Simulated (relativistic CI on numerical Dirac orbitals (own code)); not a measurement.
Method of calculation: Dirac-Coulomb-Breit CI, separate exchange-only KLI orbitals for each configuration, QED by a radiative potential, unscaled Slater integrals (own radial code, finite nucleus).

The strongest absorption lines from the ground level of an ion, among the configurations computed and to levels below about 21000 eV (vacuum wavelength in Å, gf): 0.5952 (0.087), 0.6054 (0.063), 0.6742 (2.1e-05), 0.7653 (0.29), 0.8074 (0.27), 3.9338 (0.34), 47.078 (0.0081).

Q: Which ion is it?
A. At79+
B. Pt74+
C. At81+
D. Lu67+

A: C. At81+ has 4 electrons and the ground level 2s2 1S_0; the strongest line goes to 2s 2p 1P°_1. The pattern of lines fixes the number of electrons, and along that sequence the line energies rise steadily with the charge (about as its square where n changes within one kind of shell, about linearly where n is kept but much faster in heavy ions where fine structure, which grows about as Z⁴, sets the gap, and irregularly where shells cross), which fixes Z. Configurations outside the model, such as inner-shell arrays, can give stronger lines. At this charge energies of transitions that change n are usually good to better than 1 %, and those within a shell (Δn = 0) to a few per cent.

LS names give the leading component of a level, which can be under half, so a name can repeat, a term be missing and a line seem to break the LS rules.

Time and hardware: the run behind this took 0.37 s of wall time on one thread (processor not recorded).
